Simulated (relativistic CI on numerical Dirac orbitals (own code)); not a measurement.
Calculated levels, Bk³⁹⁺

Method of calculation: Dirac-Coulomb-Breit CI, KLI orbitals optimised for each configuration, model QED, unscaled Slater integrals (own radial code, finite nucleus).

CI space (outside the closed core [Ar] 3d10): 4s²4p⁶4d¹⁰4f¹², 4s²4p⁶4d⁹4f¹³, 4s²4p⁶4d¹⁰4f¹¹5s, 4s²4p⁶4d⁸4f¹⁴, 4s²4p⁶4d¹⁰4f¹⁰5s², 4s²4p⁶4d¹⁰4f¹¹5p, 4s²4p⁵4d¹⁰4f¹³, 4s²4p⁶4d¹⁰4f¹⁰5s5p, 4s²4p⁶4d⁹4f¹²5s, 4s4p⁶4d¹⁰4f¹³, 4s²4p⁴4d¹⁰4f¹⁴, 4s²4p⁶4d¹⁰4f¹¹5f, 4s²4p⁶4d⁸4f¹³5s, 4s²4p⁶4d¹⁰4f¹¹6p, 4p⁶4d¹⁰4f¹⁴, 4s4p⁶4d⁹4f¹⁴. Levels of other configurations are missing.

The lowest level is 4s²4p⁶4d¹⁰4f¹² ³H6, with 95 % of that term; Hund's rules for 4s²4p⁶4d¹⁰4f¹² give ³H with J = 6, in agreement.

```tsv
No.	Configuration	Term	J	E (cm⁻¹)	%	jj configuration (%)
1	4s²4p⁶4d¹⁰4f¹²	³H	6	0	95	4f7/2^6 (98)
2	4s²4p⁶4d¹⁰4f¹²	³F	4	13498	60	4f7/2^6 (100)
3	4s²4p⁶4d¹⁰4f¹²	¹D	2	63228	53	4f7/2^6 (97)
4	4s²4p⁶4d¹⁰4f¹²	³H	5	125350	100	4f5/2^5 4f7/2^7 (100)
5	4s²4p⁶4d¹⁰4f¹²	¹G	4	141756	36	4f5/2^5 4f7/2^7 (99)
6	4s²4p⁶4d¹⁰4f¹²	³P	0	143317	64	4f7/2^6 (95)
7	4s²4p⁶4d¹⁰4f¹²	³F	3	146320	100	4f5/2^5 4f7/2^7 (100)
8	4s²4p⁶4d¹⁰4f¹²	³P	2	191310	58	4f5/2^5 4f7/2^7 (93)
9	4s²4p⁶4d¹⁰4f¹²	¹I	6	205726	95	4f5/2^5 4f7/2^7 (98)
10	4s²4p⁶4d¹⁰4f¹²	³P	1	222437	100	4f5/2^5 4f7/2^7 (100)
11	4s²4p⁶4d¹⁰4f¹²	³H	4	264602	68	4f5/2^4 4f7/2^8 (99)
12	4s²4p⁶4d¹⁰4f¹²	¹D	2	310129	46	4f5/2^4 4f7/2^8 (95)
13	4s²4p⁶4d¹⁰4f¹²	¹S	0	418434	64	4f5/2^4 4f7/2^8 (95)
14	4f¹¹(4I°)5s	⁵I°	8	2054580	82	4f7/2^5 5s (94)
15	4f¹¹(4I°)5s	³I°	7	2073635	57	4f7/2^5 5s (95)
16	4f¹¹(2G°)5s	³G°	5	2097256	45	4f7/2^5 5s (98)
17	4f¹¹(4F°)5s	³F°	4	2107612	24	4f7/2^5 5s (98)
18	4f¹¹(2H°)5s	³H°	6	2111507	50	4f7/2^5 5s (94)
19	4f¹¹(2H°)5s	¹H°	5	2122964	27	4f7/2^5 5s (93)
20	4f¹¹(2P°)5s	³P°	2	2125139	39	4f7/2^5 5s (98)
21	4f¹¹(2D°)5s	³D°	1	2130565	40	4f7/2^5 5s (99)
22	4f¹¹(2D°)5s	³D°	3	2168599	60	4f7/2^5 5s (91)
23	4f¹¹(2D°)5s	³D°	2	2175133	33	4f7/2^5 5s (90)
24	4f¹¹(4I°)5s	⁵I°	7	2181805	70	4f5/2^5 4f7/2^6 5s (97)
25	4f¹¹(4I°)5s	⁵I°	6	2189113	53	4f5/2^5 4f7/2^6 5s (97)
26	4f¹¹(2F°)5s	³F°	4	2190727	44	4f7/2^5 5s (88)
27	4f¹¹(2F°)5s	³F°	3	2199482	27	4f7/2^5 5s (89)
28	4f¹¹(4F°)5s	⁵F°	5	2219016	37	4f5/2^5 4f7/2^6 5s (97)
29	4f¹¹(2H°)5s	³H°	4	2219992	32	4f5/2^5 4f7/2^6 5s (96)
30	4f¹¹(4G°)5s	⁵G°	6	2227352	42	4f5/2^5 4f7/2^6 5s (95)
31	4f¹¹(4F°)5s	⁵F°	4	2234843	31	4f5/2^5 4f7/2^6 5s (97)
32	4f¹¹(4G°)5s	⁵G°	5	2236468	28	4f5/2^5 4f7/2^6 5s (92)
33	4f¹¹(2G°)5s	³G°	3	2236961	34	4f5/2^5 4f7/2^6 5s (98)
34	4f¹¹(4S°)5s	⁵S°	2	2237126	49	4f5/2^5 4f7/2^6 5s (96)
35	4f¹¹(2K°)5s	³K°	8	2240034	65	4f5/2^5 4f7/2^6 5s (91)
36	4f¹¹(4S°)5s	³S°	1	2246369	44	4f5/2^5 4f7/2^6 5s (99)
37	4f¹¹(2K°)5s	³K°	7	2247800	36	4f5/2^5 4f7/2^6 5s (93)
38	4f¹¹(4G°)5s	⁵G°	5	2253937	41	4f5/2^5 4f7/2^6 5s (94)
39	4f¹¹(4G°)5s	³G°	4	2263247	35	4f5/2^5 4f7/2^6 5s (96)
40	4f¹¹(2D°)5s	³D°	3	2264675	48	4f5/2^5 4f7/2^6 5s (95)
41	4f¹¹(2D°)5s	¹D°	2	2271080	34	4f5/2^5 4f7/2^6 5s (92)
42	4f¹¹(2P°)5s	³P°	0	2272132	78	4f5/2^5 4f7/2^6 5s (99)
43	4f¹¹(2P°)5s	³P°	1	2277746	49	4f5/2^5 4f7/2^6 5s (99)
44	4f¹¹(2I°)5s	³I°	7	2281481	64	4f5/2^5 4f7/2^6 5s (98)
45	4f¹¹(2I°)5s	³I°	6	2282018	49	4f5/2^5 4f7/2^6 5s (96)
```

Energies count from the lowest computed level; ° marks odd parity. Percentages are summed over parent terms; the parents shown are those of the largest component, closed shells are left out there. Filled j subshells are mostly left out of the jj labels.

The mean weight of the leading LS term, summed over parents, in these 45 levels is 53 %, and that of the leading jj configuration (from the same eigenvectors) 96 %, so jj coupling describes them better and the LS labels are nominal.

At this charge energies of transitions that change n are usually good to better than 1 %, and those within a shell (Δn = 0) to a few per cent. Terms inside the open d or f shell come out 10 to 20 % too wide with unscaled integrals.

LS names give the leading component of a level, which can be under half, so a name can repeat, a term be missing and a line seem to break the LS rules.

Run time: the calculation behind this needed 2.6 s (wall time) on one thread (processor not recorded).
